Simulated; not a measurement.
Species: neutral americium. Configuration: [Rn] 5f7 7s2. All-electron calculation, scalar-relativistic Kohn-Sham, r2SCAN, spin-polarised, spherical densities, finite nucleus; open shells are filled with parallel spins first (spin-orbit coupling, left out, can overturn this in heavy ions); meta-GGA in the generalised Kohn-Sham scheme; Fermi nuclear charge, rms radius 5.9048 fm. Program: a radial shooting solver on a logarithmic mesh with Libxc functionals.

Unscreened Slater integrals over Kohn-Sham orbitals (cm^-1). They are taken over the spin-up orbitals.

integral,value
"F0(5f,5f)",153090
"F2(5f,5f)",74438
"F4(5f,5f)",48072
"F6(5f,5f)",35104
"F0(5f,7s)",62279
"G3(5f,7s)",3641.9
"F0(5f,6p)",126710
"F2(5f,6p)",56946
"G2(5f,6p)",39649
"G4(5f,6p)",28791
"F0(5f,6s)",145820
"G3(5f,6s)",46846
"F0(7s,7s)",49055
"F0(7s,6p)",60918
"G1(7s,6p)",5318.5
"F0(7s,6s)",62110
"G0(7s,6s)",2061.3
"F0(6p,6p)",114440
"F2(6p,6p)",62291
"F0(6p,6s)",125580
"G1(6p,6s)",77518
"F0(6s,6s)",142350

Derived for the open shells (J is the average intra-shell exchange parameter used in DFT+U). 5f: F4/F2 = 0.646, F6/F2 = 0.472, J = (286 F2 + 195 F4 + 250 F6)/6435 = 6129 cm^-1.

The run behind this took 3.4 s on one thread (processor not recorded).
